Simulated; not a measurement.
A nudged elastic band was laid between two geometries of CH₇NSn (10 atoms, charge 0, multiplicity 1).

Computed with RKS revPBE-D4/def2-SVP.

```json
{
 "movable images": "5",
 "climbing image": "yes",
 "spring": "5.0 eV/Å²",
 "optimiser": "quadratic models (default)",
 "start path": "IDPP",
 "force threshold": "0.05 eV/Å",
 "iteration limit": "60",
 "end points": "relaxed"
}
```

First end point:

```xyz
10
Properties=species:S:1:pos:R:3
C -0.920 0.762 -0.896
N -0.364 -0.538 -0.524
Sn 0.924 -0.632 1.105
H -1.697 0.638 -1.684
H -1.432 1.218 -0.021
H -0.189 1.522 -1.276
H 0.056 -1.000 -1.341
H 1.455 -2.275 1.181
H -0.040 -0.194 2.472
H 2.290 0.448 0.987
```

Last end point:

```xyz
10
Properties=species:S:1:pos:R:3
C -1.182 0.674 -0.612
N -0.545 -0.587 -0.232
Sn 1.269 -0.509 0.779
H -0.643 1.289 -1.377
H -2.205 0.484 -1.009
H -1.309 1.317 0.286
H -0.480 -1.217 -1.041
H 1.771 -2.154 0.957
H 0.912 0.232 2.300
H 2.495 0.420 -0.047
```

(1) Which bonds break or form, and what moves?

(2) What energy profile does the band end with?

(3) What is the geometry of the highest image?

(4) What are the harmonic wavenumbers there?

Answers

(1) No bond is made or broken. The dihedral H4–C1–N2–Sn3 goes from -172 to 66°. The two ends are copies of one structure, up to a mirror image or an exchange of like atoms.

(2) The forces met the threshold. The highest image is number 3 of 0 to 6, 2.1 kcal/mol above the ends, which have the same energy within 2 meV. A vibrational analysis at the climbing image gives one clearly imaginary mode, 216i cm⁻¹: a first-order saddle point.

```tsv
image	path coordinate (Å)	energy (kcal/mol)	dihedral H4–C1–N2–Sn3 (°)
0	0.00	0.0	-172
1	0.54	0.4	170
2	1.08	1.5	150
3	1.62	2.1	132
4	2.24	1.5	108
5	2.86	0.4	85
6	3.48	0.0	66
```

(3) 
```xyz
10
Properties=species:S:1:pos:R:3
C -1.136 0.709 -0.704
N -0.475 -0.537 -0.311
Sn 1.203 -0.545 0.889
H -1.337 0.744 -1.797
H -2.119 0.839 -0.189
H -0.538 1.620 -0.475
H -0.415 -1.208 -1.081
H 1.699 -2.199 0.972
H 0.711 0.069 2.432
H 2.491 0.456 0.268
```

(4) 216i, 78, 163, 299, 461, 476, 576, 662, 674, 704, 1049, 1095, 1119, 1306, 1403, 1418, 1448, 1786, 1845, 1863, 2904, 2959, 3008, 3505 cm⁻¹.

Time of the run: 52 s on 1 thread of Intel(R) Xeon(R) 6975P-C (Granite Rapids), with other jobs on the host, peak memory 0.14 GiB.
